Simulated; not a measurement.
**Ligand exchange: GaH(CH3)(NH2) + CH5NO → Ga(CH3)(NH2)2 + CH4O**

Species: GaH(CH3)(NH2), singlet; CH5NO `CON`, singlet; Ga(CH3)(NH2)2, singlet; CH4O (methanol) `CO`, singlet. The partners trade H for NH2: Ga–H and O–NH2 bonds give way to Ga–NH2 and O–H.

Shapes, held fixed at every level: PBE0-D4/def2-TZVP. Flexible molecules stand in one conformer, not always the lowest. Programs: an electronic-structure code. Electronic energies: no zero-point or thermal term.

(1) Estimate ΔE of this reaction.

Answers

(1) The highest level, CCSD(T)/def2-TZVPP, gives ΔE = -252.0 kJ/mol; the levels span -255.1 to -229.3. The column of differences is taken from that level and isn't an error. No measured value is set beside it here. Relativity is left out for Ga. Outer-core shells of Ga are correlated, in sets that cover them unevenly. Core time is wall time times threads, on shared x86 and Arm servers, and rough.

```
                level                    kind  ΔE (kJ/mol)  less CCSD(T)/def2-TZVPP core time (sum over the molecules)
        HF/def2-TZVPP            Hartree–Fock       -255.1                     -3.1                                  –
  BHLYP-D4/def2-TZVPP           global hybrid       -252.0                      0.0                               22 s
r2SCAN0-D4/def2-TZVPP           global hybrid       -251.4                     +0.6                               34 s
   wB97M-V/def2-TZVPP  range-separated hybrid       -243.4                     +8.6                               76 s
   wB97X-V/def2-TZVPP  range-separated hybrid       -239.5                    +12.5                               55 s
         MP2/def2-SVP     perturbation theory       -246.5                     +5.5                                  –
     CCSD(T)/def2-SVP   coupled cluster or CI       -229.3                    +22.7                               30 s
   CCSD(T)/def2-TZVPP   coupled cluster or CI       -252.0                      0.0                              8 min
```

Timing: 27 timed runs behind this (inputs of 6 to 11 atoms) took 0.55 s to 2.1 min of wall time each (median 4.6 s), on 2 to 4 threads of AMD EPYC 7R13 (where recorded), plus one NVIDIA H100 GPU for one of the runs. For example: BHLYP-D4/def2-TZVPP single point (4 runs, 6 to 11 atoms), 1.3 to 3.4 s each on 2 to 4 threads; PBE0-D4/def2-TZVP vibrational analysis (3 runs, 6 to 9 atoms), 29 s to 2.1 min each on 2 threads. This isn't a like-for-like benchmark. Some hosts and some GPUs were shared, so the times are rough. The program was a development build.
